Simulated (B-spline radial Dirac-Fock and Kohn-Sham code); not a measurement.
**Cross section and asymmetry of the 6p3/2 subshell of Cm**

System: atomic curium in the configuration [Rn] 5f7 6d1 7s2. The computed 6p3/2 threshold is 27.24 eV; without correlation, outer thresholds are uncertain by 1 to 2 eV. With an open shell the threshold is an average over the terms of the final ion.

Level of theory: independent-particle photoionisation in a Dirac-Hartree-Slater potential with a Latter tail, all multipoles, thresholds from Dirac-Fock ΔSCF; a radial B-spline solver. Interchannel coupling and autoionising resonances are not included, so magnitudes near threshold are approximate.

| kinetic energy (eV) | σ (Mb) | β |
| --- | --- | --- |
| 1.5 | 10.1 | 1.30 |
| 2.3 | 9.76 | 1.47 |
| 3.7 | 9.08 | 1.63 |
| 5.7 | 7.92 | 1.78 |
| 9.0 | 6.25 | 1.91 |
| 14.0 | 4.26 | 1.98 |
| 21.9 | 2.42 | 1.94 |
| 34.2 | 1.13 | 1.65 |
| 53.5 | 0.491 | 1.04 |
| 83.7 | 0.232 | 0.24 |
| 130.9 | 0.122 | -0.27 |
| 204.6 | 0.0715 | -0.24 |
| 319.9 | 0.0427 | 0.11 |

The cross section shows no minimum in this range. It is largest at the lowest energy, 10.1 Mb. β ranges from -0.32 (at 163.6 eV) to 1.98.
